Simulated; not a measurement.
What each rung costs, and what it gives

Saddle point of CH₄BClO, closed shell (CH₄BClO ([CH3][B]([OH])[Cl]) → CH₂BCl ([CH2][B][Cl]) + H₂O (still joined by a long B–O bond); bonds formed: O2–H4; bonds broken: C3–H4; bonds weakened to dative contacts: B1–O2), PBE0-D4/def2-TZVP structure:

```
atom    x (Å)    y (Å)    z (Å)
  B1   0.0596   0.4967   0.4364
  O2  -0.3654  -0.8776   1.0038
  C3   0.3245   0.2589  -0.9643
  H4   0.2122  -1.0115   0.0155
 Cl5   0.3975   1.7304   1.6225
  H6  -1.3152  -1.0574   1.0105
  H7   0.9958   0.8610  -1.5648
  H8  -0.3088  -0.4005  -1.5598
```

Barriers are electronic and count from the start structure reached by relaxing down the imaginary mode.

Computed with an electronic-structure code (basis: as named in each row); correlated methods freeze the cores. B3LYP uses VWN-RPA correlation. Extrapolation: Hartree–Fock as exp(−7.88 √X), correlation as X^−2.97.

Times are rough, for one single point on 2 threads of a shared host (Arm Neoverse V2).

The estimate by CCSD(T) at an estimated basis limit (MP2 extrapolated from triple and quadruple zeta, plus CCSD(T) − MP2 in triple zeta) is 3.798 eV.

```json
{"method": "HF", "basis": "STO-3G", "time (s)": "under 1", "barrier (eV)": "5.699", "method less estimate": "1.901"}
{"method": "PBE-D4", "basis": "STO-3G", "time (s)": "under 1", "barrier (eV)": "4.167", "method less estimate": "0.369"}
{"method": "SPW92", "basis": "def2-SVP", "time (s)": "under 1", "barrier (eV)": "3.303", "method less estimate": "-0.495"}
{"method": "B3LYP-D4", "basis": "6-31G", "time (s)": "under 1", "barrier (eV)": "3.929", "method less estimate": "0.131"}
{"method": "PBE-D4", "basis": "def2-SVP", "time (s)": "under 1", "barrier (eV)": "3.506", "method less estimate": "-0.292"}
{"method": "PBE0-D4", "basis": "def2-SVP", "time (s)": "1", "barrier (eV)": "3.743", "method less estimate": "-0.055"}
{"method": "SPW92", "basis": "def2-TZVPP", "time (s)": "1", "barrier (eV)": "3.262", "method less estimate": "-0.536"}
{"method": "PBE-D4", "basis": "def2-TZVPP", "time (s)": "2", "barrier (eV)": "3.460", "method less estimate": "-0.338"}
{"method": "BLYP-D4", "basis": "def2-TZVPP", "time (s)": "2", "barrier (eV)": "3.597", "method less estimate": "-0.201"}
{"method": "BHLYP-D4", "basis": "def2-TZVPP", "time (s)": "3", "barrier (eV)": "4.019", "method less estimate": "0.221"}
{"method": "CCSD(T)", "basis": "def2-SVP", "time (s)": "3", "barrier (eV)": "3.956", "method less estimate": "0.158"}
{"method": "PBE0-D4", "basis": "def2-TZVPP", "time (s)": "3", "barrier (eV)": "3.676", "method less estimate": "-0.122"}
{"method": "B3LYP-D4", "basis": "def2-TZVPP", "time (s)": "3", "barrier (eV)": "3.760", "method less estimate": "-0.038"}
{"method": "CAM-B3LYP-D4", "basis": "def2-TZVPP", "time (s)": "3", "barrier (eV)": "3.823", "method less estimate": "0.025"}
{"method": "wB97M-V", "basis": "def2-SVP", "time (s)": "4", "barrier (eV)": "3.793", "method less estimate": "-0.005"}
{"method": "r2SCAN-D4", "basis": "def2-TZVPP", "time (s)": "4", "barrier (eV)": "3.666", "method less estimate": "-0.132"}
{"method": "r2SCAN0-D4", "basis": "def2-TZVPP", "time (s)": "5", "barrier (eV)": "3.795", "method less estimate": "-0.003"}
{"method": "RPA on PBE", "basis": "def2-TZVPP", "time (s)": "5", "barrier (eV)": "3.754", "method less estimate": "-0.044"}
{"method": "B2PLYP", "basis": "def2-TZVPP", "time (s)": "6", "barrier (eV)": "3.795", "method less estimate": "-0.003"}
{"method": "PBE-QIDH", "basis": "def2-TZVPP", "time (s)": "6", "barrier (eV)": "3.813", "method less estimate": "0.015"}
{"method": "wB97X-V", "basis": "def2-TZVPP", "time (s)": "8", "barrier (eV)": "3.844", "method less estimate": "0.046"}
{"method": "B97M-V", "basis": "def2-TZVPP", "time (s)": "8", "barrier (eV)": "3.814", "method less estimate": "0.016"}
{"method": "wB97M-V", "basis": "def2-TZVPP", "time (s)": "9", "barrier (eV)": "3.745", "method less estimate": "-0.053"}
{"method": "MP2", "basis": "def2-QZVPP", "time (s)": "19", "barrier (eV)": "3.745", "method less estimate": "-0.053"}
{"method": "CCSD(T)", "basis": "def2-TZVPP", "time (s)": "65", "barrier (eV)": "3.800", "method less estimate": "0.002"}
```

All methods are single points on the PBE0-D4 structures.

No T1 diagnostic of these runs exceeds 0.013.

Labels in which every atom is bracketed show which atoms are joined, not bond orders.
